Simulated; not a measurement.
A set of 12 reactions (ligand exchange), with CCSD(T)/CBS values in kJ/mol:

```tsv
reaction	ΔE
`C[SiH]([AlH2])CF` + HI → `C[SiH](I)CF` + `[AlH3]`	-102.8
`C[SiH]([AlH2])CF` + HCl → `C[SiH]([AlH2])Cl` + `CF`	-119.6
`FCO[SiH2]Cl` + `N[SiH2]F` → `F[SiH2]N[SiH2]Cl` + `OCF`	29.3
`[CH3][GeH2][SiH2]N` + `C[SiH2]O` → `C[SiH2][O][GeH2][CH3]` + `N[SiH3]`	-36.9
`C[SiH2]N[SiH2]O` + H–F → `O[SiH2]N[SiH2]F` + CH₄	-155.6
`OC(F)(Cl)O[SiH3]` + `CCO` → `CCO[SiH3]` + `OC(O)(F)Cl`	-5.3
`OC(F)(Cl)O[SiH3]` + `CC(N)O` → `CC(N)O[SiH3]` + `OC(O)(F)Cl`	-3.9
`B[SiH2][GeH2][SiH3]` + `[NH2][Sc]([OH])[OH]` → `[NH2][Sc]([OH])[O][SiH3]` + `B[SiH2][GeH3]`	-89.8
`C[O][Al]([CH3])[NH2]` + CH₃OH → `C[O][Al]([NH2])[O]C` + CH₄	-130.2
`C[CH2][Al]([CH3])[Cl]` + CH₃SH → `C[S][Al]([CH3])[Cl]` + `CC`	-126.2
`[SiH3][N]([SiH3])[Zn][Cl]` + H₂S → `[SH][Zn][Cl]` + `[SiH3]N[SiH3]`	-55.1
`CC(C)(C)N[Si](Cl)(Cl)Cl` + `O[SiH3]` → `[SiH3]O[Si](Cl)(Cl)Cl` + `CC(C)(C)N`	-54.8
```

Gas-phase electronic energies from the program, PBE0-D4/def2-TZVP geometries. CCSD(T)/CBS is the MP2 limit (def2-TZVPP, def2-QZVPP) plus CCSD(T) − MP2 in def2-TZVPP, frozen cores. This one scheme is used for every species. DFT in def2-TZVPP. B3LYP here is the variant with VWN-RPA as its local correlation; programs differ in this. def2 core potentials past Kr. For Ge, I, Sc outer-core shells are correlated without core-valence functions, which leaves a few kJ/mol of doubt a bond. Scalar relativity is left out up to krypton. One conformer a species, not always the lowest.

(1) Give the mean, mean absolute and largest difference (level minus CCSD(T)/CBS, kJ/mol) for: PBE-D4, B3LYP-D4, ωB97M-V, PBE, PBE0, HF/def2-TZVPP, MP2/def2-TZVPP, CCSD/def2-TZVPP, CCSD(T)/def2-TZVPP, HF/def2-QZVPP, MP2/def2-QZVPP, SCS-MP2/def2-QZVPP, HF/CBS(def2), MP2/CBS(def2). (Estimate.)

The largest T1 diagnostic in the set is 0.016, for `[NH2][Sc]([OH])[OH]` (customary mark 0.02).

CCSD(T)/CBS is a level of theory with its own doubt, and the functionals carry their triple-zeta basis error, so these figures describe this set and don't rank the functionals.

## Answers

(1) The program gave:
| level | mean | mean absolute | largest |
| --- | --- | --- | --- |
| PBE-D4 | 6.7 | 8.9 | 21.4 |
| B3LYP-D4 | -0.6 | 2.2 | -6.0 |
| ωB97M-V | 0.0 | 2.1 | -4.5 |
| PBE | 5.4 | 8.5 | 20.7 |
| PBE0 | 2.4 | 6.1 | 14.4 |
| HF/def2-TZVPP | -13.6 | 14.9 | -31.3 |
| MP2/def2-TZVPP | -1.6 | 3.7 | -8.6 |
| CCSD/def2-TZVPP | -0.6 | 3.7 | 8.0 |
| CCSD(T)/def2-TZVPP | 1.0 | 2.8 | 8.7 |
| HF/def2-QZVPP | -14.3 | 15.7 | -34.6 |
| MP2/def2-QZVPP | -2.4 | 3.8 | -13.9 |
| SCS-MP2/def2-QZVPP | -4.2 | 5.1 | -12.2 |
| HF/CBS(def2) | -14.4 | 15.8 | -35.0 |
| MP2/CBS(def2) | -2.6 | 3.5 | -17.4 |

Wall times of runs on species here (2 to 19 atoms): PBE-D4/def2-TZVPP single point (44 runs), 0.2 to 16 s each on 2 to 4 threads, plus one NVIDIA H100 GPU for 4 of the runs; B97M-V/def2-TZVPP single point (41 runs), 0.45 to 19 s each on 2 to 4 threads, plus one NVIDIA H100 GPU for 2 of the runs; MP2/def2-QZVPP single point (29 runs), 2.8 to 43 s each on 2 to 4 threads, plus one NVIDIA H100 GPU for 5 of the runs; PBE0-D4/def2-TZVP vibrational analysis (40 runs), 1.2 s to 5.1 min each on 2 to 4 threads, plus one NVIDIA H100 GPU for one of the runs. They ran on various AMD EPYC, Arm Neoverse and Intel Xeon processors (where recorded). Some hosts and some GPUs were shared, so the times are rough. The program was a development build.
